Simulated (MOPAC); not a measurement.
MOPAC input (MNDO):

```
MNDO PRECISE GNORM=0.05 LET XYZ GEO-OK AUX(PRECISION=9) THREADS=1
Zn2

Zn   -0.00000000 1   -0.00000000 1   -1.70988700 1
Zn    0.00000000 1    0.00000000 1    1.70988700 1
```

From the output:

```
                                                       MOPAC v23.2.5 Linux

          FINAL HEAT OF FORMATION =         62.36074 KCAL/MOL =     260.91734 KJ/MOL

          COSMO AREA              =         66.78 SQUARE ANGSTROMS
          COSMO VOLUME            =         36.28 CUBIC ANGSTROMS

          GRADIENT NORM           =          0.04838          =       0.03421 PER ATOM
          IONIZATION POTENTIAL    =          9.039295 EV
          HOMO LUMO ENERGIES (EV) =         -9.039  2.240
          NO. OF FILLED LEVELS    =          2
          MOLECULAR WEIGHT        =        130.7600         POINT GROUP:  D*h

          MOLECULAR DIMENSIONS (Angstroms)

            Atom       Atom       Distance
           Zn     2   Zn     1     6.54814
           Zn     2   Zn     1     0.00000
           Zn     1   Zn     2     0.00000

          SCF CALCULATIONS        =          9

   ATOM   CHEMICAL          X               Y               Z
  NUMBER   SYMBOL      (ANGSTROMS)     (ANGSTROMS)     (ANGSTROMS)

     1      Zn          0.00000000  *   0.00000000  *  -3.27406995  *
     2      Zn          0.00000000  *  -0.00000000  *   3.27406995  *

                             CARTESIAN COORDINATES

   1   Zn        0.000000000     0.000000000    -3.274069952
   2   Zn        0.000000000    -0.000000000     3.274069952

           Empirical Formula: Zn2  =     2 atoms

      MOLECULAR POINT GROUP   :   D*h

                  EIGENVALUES
  -9.03947  -9.03929   2.24012   2.25322   2.25322   2.25583   2.25583   2.26899

              NET ATOMIC CHARGES AND DIPOLE CONTRIBUTIONS

  ATOM NO.   TYPE          CHARGE      No. of ELECS.   s-Pop       p-Pop
    1         Zn          -0.000000        2.0000     2.00000     0.00000
    2         Zn           0.000000        2.0000     2.00000     0.00000
 DIPOLE           X         Y         Z       TOTAL
 POINT-CHG.     0.000     0.000     0.000     0.000
 HYBRID         0.000     0.000     0.000     0.000
 SUM            0.000     0.000     0.000     0.000

          ATOMIC ORBITAL ELECTRON POPULATIONS

     Atom    s        px        py        pz
    1 Zn   2.00000   0.00000   0.00000   0.00000
    2 Zn   2.00000   0.00000   0.00000   0.00000

 **********************
 *                    *
 * JOB ENDED NORMALLY *
 *                    *
 **********************

 == MOPAC DONE ==
```

The geometry given is a B3LYP-D3(BJ)/def2-TZVP minimum.
